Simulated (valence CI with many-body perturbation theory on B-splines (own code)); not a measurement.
The numbers below are computed, except where a source is named.
# Sensitivity of CI+MBPT for Br XXI

Level of theory: relativistic CI+MBPT: five valence electrons over a frozen Dirac-Fock core [Ne], radial functions for each j: 6 s, 6 p, 5 d, 3 f, 1 g, with the one-electron correlation potential Σ1, the two-electron term Σ2, the three-electron term Σ3, Breit, model QED; selected CI, second order for the rest, scaled by the run's own slope (own B-spline code, finite nucleus).

No measured levels were compared; by estimate levels of excited configurations hold to 0.05 to 0.15 % of their energy, terms of the ground configuration to about 0.5 %. Among the levels kept, up to 1100 cm⁻¹ of a level comes from second order outside the variational space, and about a tenth of that is noise between levels of different J, which matters for small intervals.

The reference run has the lowest level 3s²3p³ ⁴S°_3/2 and an ionisation energy of 862.137 eV. Its largest variational space holds 9997 state functions.

Names give the largest LS component (configuration and term), which can be under half, so a name can repeat, a term be missing and a line seem to break the LS rules; names also repeat where a configuration has a term twice.

Changed runs:
A. selection threshold (hartree) 2e-08 → 1e-06
B. QED terms on → off
C. size limit of the variational space 10000 → 1500; selection threshold (hartree) 2e-08 → 2e-07; second order for the rest on → off
D. start configuration 3s2 3p3 → 3s2 4p3 (bad on purpose)

Excitation energies of the reference run in cm⁻¹, and shifts in cm⁻¹:

| Level | Reference | A | B | C |
| --- | --- | --- | --- | --- |
| 3s²3p³ ²D°_3/2 | 71190 | -0.3 | -78 | +224 |
| 3s²3p³ ²D°_5/2 | 97301 | -0.8 | -120 | +375 |
| 3s²3p³ ²P°_1/2 | 141627 | -1.2 | -102 | -636 |
| 3s²3p³ ²P°_3/2 | 195045 | -0.9 | -258 | +309 |
| 3s3p⁴ ⁴P_5/2 | 485465 | -0.1 | +1730 | +2555 |
| 3s3p⁴ ⁴P_3/2 | 530612 | -0.1 | +1601 | +1457 |
| 3s3p⁴ ⁴P_1/2 | 542251 | +0.2 | +1615 | +77 |
| 3s3p⁴ ²D_3/2 | 603847 | -0.1 | +1363 | +2266 |
| 3s3p⁴ ²D_5/2 | 624382 | -0.1 | +1390 | +3133 |
| 3s²3p²3d ²P_3/2 | 679112 | -0.1 | +705 | +2809 |
| 3s3p⁴ ²S_1/2 | 689022 | -0.1 | +1156 | +1083 |
| 3s²3p²3d ⁴F_3/2 | 694089 | -0.1 | +323 | +2931 |
| Ionisation energy (eV) | 862.137 | -0.00019 | -0.002 | -0.266 |

Run D: It gave no result: the start configuration must fill the lowest shells above the core. The program said: "4p is not the lowest shell of its kind above the core".

Run times: 4 of the runs behind this took 10 to 28 s of wall time each, on one thread of Intel Xeon Platinum 8375C (Ice Lake). The hosts were shared, so the times are rough.
